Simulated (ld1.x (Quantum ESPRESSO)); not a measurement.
Logarithmic derivatives: fluorine, ultrasoft

| Property | Result |
| --- | --- |
| Element | F |
| Generator | ld1.x (Quantum ESPRESSO) 7.5 |
| Type | ultrasoft |
| Functional | PBE |
| Relativity | scalar-relativistic |
| Frozen core | [He] |
| Valence charge | 7 |
| Reference configuration | 2s2 2p5 |
| Partial waves | 2s (bound): rcut 0.55, rcutus 0.65 bohr; 2s channel at -1.65 Ry: rcut 0.55, rcutus 0.65 bohr; 2p (bound): rcut 1.65, rcutus 1.85 bohr; 2p channel at 3.55 Ry: rcut 1.65, rcutus 1.85 bohr; 3d channel at -0.05 Ry: rcut 1.20, rcutus 1.65 bohr; 3d channel at 1 Ry: rcut 1.20, rcutus 1.65 bohr |
| Local potential | all-electron potential smoothed inside 0.95 bohr (lloc = -2) |
| Core correction | Bessel-smoothed model core inside 0.50 bohr |
| Augmentation charge | PSQ, radius 0.40 bohr |

The phase is arctan(r·u′/u) with u = r·R(r), unwrapped; energies in Ry, scanned from -4 to 5 Ry. A pole is an energy at which the radial function vanishes at the test radius. The pseudo phase is shifted by a multiple of π to meet the all-electron one at the reference energy, and phase errors are pseudo minus all-electron; the curves can meet again beyond the range given. Levels narrower than the energy grid can be missing from the lists of poles.

Task: For each channel, where are the poles, and over which energies does the pseudopotential scatter like the atom?

Result:

| channel | radius (bohr) | reference energy (Ry) | poles, all-electron | poles, pseudo | unbroken range about the reference energy with phases within 0.05 rad | phase error 1 Ry above the reference energy (rad) |
| --- | --- | --- | --- | --- | --- | --- |
| s | 2.01 | -2.20 | -1.89 | -1.89 | the whole range | -0.000 |
| p | 2.01 | -0.82 | -0.41 | -0.41 | the whole range | -0.002 |
| d | 2.01 | -0.05 | none | none | the whole range | +0.000 |

Phases in the p channel:

```tsv
E (Ry)	all-electron	pseudo
-4.00	1.313	1.312
-3.76	1.304	1.303
-3.52	1.293	1.292
-3.28	1.280	1.280
-3.04	1.266	1.265
-2.80	1.249	1.248
-2.56	1.228	1.226
-2.32	1.200	1.199
-2.08	1.163	1.162
-1.84	1.110	1.108
-1.60	1.022	1.020
-1.36	0.845	0.843
-1.12	0.346	0.344
-0.88	-0.813	-0.813
-0.64	-1.380	-1.381
-0.40	-1.579	-1.579
-0.16	-1.680	-1.681
0.08	-1.747	-1.749
0.32	-1.800	-1.802
0.56	-1.848	-1.850
0.80	-1.895	-1.897
1.04	-1.945	-1.948
1.28	-2.003	-2.006
1.52	-2.072	-2.075
1.76	-2.160	-2.163
2.00	-2.276	-2.279
2.24	-2.436	-2.439
2.48	-2.660	-2.664
2.72	-2.963	-2.966
2.96	-3.319	-3.321
3.20	-3.654	-3.654
3.44	-3.913	-3.914
3.68	-4.099	-4.099
3.92	-4.231	-4.231
4.16	-4.327	-4.328
4.40	-4.399	-4.400
4.64	-4.455	-4.457
4.88	-4.500	-4.502
```

The calculation behind this took 3.8 s of wall time on one thread (processor not recorded).
